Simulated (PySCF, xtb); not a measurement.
C4H10B, SMILES C([B]CC)C (connectivity only; charge and spin as stated), charge +1, multiplicity 1.

xtb with GFN2-xTB at its own geometry gives an orbital gap of 3.38 eV.

Geometry optimised at PBE0-D3(BJ)/def2-SVP. The multiplicity is an assumed one; no other spin state was optimised. The isomer is the one that the SMILES or the coordinates give; other isomers of the formula were not compared. Other conformers were not sampled.

**Question.** What does PySCF with r2SCAN/def2-TZVP give? (The exact figures need the calculation; the answer reports its results.)

**Answer.** gap 5.77 eV (levels -13.54 and -7.77 eV).
